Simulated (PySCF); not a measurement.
C4F5 (SMILES FC1=[C]C(F)(F)C1(F)F), doublet, geometry from GFN2-xTB. Base run: DF-R2SCAN/def2-SV(P) in PySCF.

Input for PySCF:
```python
from pyscf import gto, scf, dft

mol = gto.Mole()
mol.atom = '''
    F     2.529282   -0.243934   -0.307296
    C     1.239407   -0.405074   -0.224078
    C     0.362090   -1.382000   -0.390721
    C    -0.871561   -0.579725   -0.064962
    F    -1.556118   -0.926496    1.027296
    F    -1.756604   -0.392689   -1.046600
    C     0.155569    0.607324    0.141282
    F    -0.004415    1.636879   -0.701629
    F     0.197517    1.099225    1.387215
'''
mol.basis = 'def2-sv(p)'
mol.charge = 0
mol.spin = 1
mol.verbose = 4
mol.build()

mf = dft.UKS(mol)
mf.xc = 'r2scan'
mf = mf.density_fit(auxbasis='def2-universal-jkfit')
mf.kernel()
```

Each row names what was changed in the base input (with any setting that the change needs).

```
change                                                           ΔE vs base (kcal/mol)  <S^2>  SCF cycles  dipole (D)
---------------------------------------------------------------  ---------------------  -----  ----------  ----------
base                                                                             0.000  0.763          14        1.18
charge = 1; multiplicity = 1                                                     256.8  0.000          14           -
charge = 0; multiplicity = 6                                                     307.1  8.764          28        1.25
charge = 0; multiplicity = 4                                                     103.5  3.763          12        1.18
charge = 2; multiplicity = 2                                                     685.7  0.771          47           -
charge = 1; multiplicity = 3                                                     264.5  2.007          19           -
reference = restricted open-shell                                                 1.36  0.750          11        1.17
charge = -1; multiplicity = 1                                                   -41.35  0.000          11           -
charge = 0; multiplicity = 4; reference = restricted open-shell                  106.8  3.750          19        1.21
```

Open shells are given as the SCF converged; they aren't shown to be the lowest states, and a large step between rows can be another state.

All states are at the same geometry, so the differences are vertical. Another spin state of an ion may lie lower. Anions depend strongly on diffuse functions, and one that lies above the neutral species isn't bound at this level. A row whose <S^2> is well above S(S+1) is a mixture of spin states.
